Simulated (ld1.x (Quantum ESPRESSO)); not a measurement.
## Building the RRKJ potential for promethium (PBE, fully relativistic).

- Element: Pm
- Generator: ld1.x (Quantum ESPRESSO) 7.5
- Type: norm-conserving RRKJ (Kleinman–Bylander form)
- Functional: PBE
- Relativity: fully relativistic
- Frozen core: [Kr] 4d10
- Valence charge: 15
- Reference configuration: 4f5 5s2 5p6 5d0 6s1.75 6p0.25
- Partial waves: 5s (bound): rc 1.80 bohr; 5p (bound): rc 2.35 bohr; 5d (bound, empty): rc 2.50 bohr; 4f (bound): rc 0.70 bohr
- Local potential: all-electron potential smoothed inside 1.30 bohr (lloc = -1)
- Core correction: none

Open shells are filled in proportion to 2j + 1 (rel_dist='average').

Occupied shells without a wave of their own: 6p, 6s. They enter only through the test configuration that unscreens the potential.

(1) Does this generation succeed?

## Answers

(1) No. ld1.x (Quantum ESPRESSO) 7.5 stopped with "compute_phi: phi has nodes before r_c": the RRKJ expansion in Bessel functions gave a pseudo-wave with a node inside its radius. Before that it printed "This function has    1 nodes for 0 < r <    1.802".

The run behind this lasted 0.93 s of wall time on one thread (processor not recorded).
